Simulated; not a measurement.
Reaction (substitution at a C–O bond): `N=COC[SeH]` + NH₃ → `NC[SeH]` + `N=CO`

Gas-phase electronic energies from the program, PBE0-D4/def2-TZVP geometries. CCSD(T)/CBS adds triple-zeta CCSD(T) − MP2 to the extrapolated MP2 energy (def2 sets, frozen cores). This one scheme is used for every species. Functionals use def2-TZVPP. B3LYP here is the variant with VWN-RPA as its local correlation; programs differ in this. For Se outer-core shells are correlated without core-valence functions, which leaves a few kJ/mol of doubt a bond. Scalar relativity is left out up to krypton. One conformer a species, not always the lowest.

`N=COC[SeH]`:

Z-matrix (Å, degrees):
```
C
Se 1 1.935
O 1 1.410 2 110.4
H 1 1.092 2 109.3 3 -122.3
H 1 1.094 2 105.6 3 120.2
H 2 1.468 1 94.6 3 74.7
C 3 1.351 1 116.6 2 177.9
N 7 1.257 3 130.3 1 -0.5
H 7 1.088 3 108.9 1 179.6
H 8 1.017 7 113.7 3 0.0
```

NH₃:

Z-matrix (Å, degrees):
```
N
H 1 1.013
H 1 1.013 2 107.1
H 1 1.013 2 107.1 3 -114.5
```

`NC[SeH]`:

```xyz
8

N    -0.560    1.020   -0.186
C    -0.324   -0.381    0.048
Se    1.034   -0.682    1.428
H    -1.331    1.150   -0.831
H     0.258    1.470   -0.576
H    -0.005   -0.972   -0.818
H    -1.231   -0.836    0.447
H     2.158   -0.768    0.487
```

`N=CO`:

Z-matrix (Å, degrees):
```
C
O 1 1.336
N 1 1.258 2 122.1
H 1 1.092 2 110.5 3 -180.0
H 2 0.968 1 106.6 3 -0.0
H 3 1.014 1 111.3 2 180.0
```

```
             level  ΔE (kJ/mol)  difference from CCSD(T)/CBS
            PBE-D4        -20.1                         -2.2
         r2SCAN-D4        -18.2                         -0.3
           PBE0-D4        -22.6                         -4.7
          B3LYP-D4        -18.4                         -0.5
           ωB97X-V        -19.3                         -1.4
           ωB97M-V        -20.1                         -2.2
            B2PLYP        -19.3                         -1.4
               PBE        -22.5                         -4.6
            r2SCAN        -19.2                         -1.3
              PBE0        -24.9                         -7.0
             B3LYP        -21.9                         -4.0
     HF/def2-TZVPP        -25.4                         -7.5
    MP2/def2-TZVPP        -17.7                          0.2
SCS-MP2/def2-TZVPP        -17.7                          0.2
   CCSD/def2-TZVPP        -18.8                         -0.9
CCSD(T)/def2-TZVPP        -16.3                          1.6
     HF/def2-QZVPP        -25.3                         -7.4
    MP2/def2-QZVPP        -18.6                         -0.7
SCS-MP2/def2-QZVPP        -18.6                         -0.7
      HF/CBS(def2)        -25.2                         -7.3
     MP2/CBS(def2)        -19.3                         -1.4
    CCSD/CBS(def2)        -20.3                         -2.4
       CCSD(T)/CBS        -17.9                            0
```

Largest T1 diagnostic among the species: 0.014.

In def2-TZVPP, CCSD(T) changes the Hartree–Fock value by +9.1 kJ/mol (the triples alone add +2.5 kJ/mol) and MP2 changes it by +7.7 kJ/mol. The D4 term adds +3.5 kJ/mol with B3LYP and +2.2 kJ/mol with PBE0; it sums over pairs of atoms, weighted by their polarisabilities, and B3LYP, whose exchange is more repulsive, gets the larger term.

CCSD(T)/CBS has its own doubt, a few kJ/mol and more with outer-core shells, so smaller differences from it don't rank the levels.

Wall times of runs on species here (4 to 10 atoms): PBE-D4/def2-TZVPP single point (4 runs), 0.9 to 2.9 s each on 2 to 4 threads; B3LYP-D4/def2-TZVPP single point (4 runs), 0.83 to 5.5 s each on 2 to 4 threads; r2SCAN-D4/def2-TZVPP single point (4 runs), 1.4 to 5.5 s each on 2 to 4 threads; PBE0-D4/def2-TZVP vibrational analysis (3 runs), 7.5 s to 1.9 min each on 2 threads; MP2/def2-QZVPP single point (2 runs), 23 to 29 s each on 2 to 4 threads; CCSD(T)/def2-QZVPP single point (2 runs), 10 s to 9.2 min each on 2 threads. They ran on various AMD EPYC and Arm Neoverse processors. The hosts were shared, so the times are rough. The program was a development build.
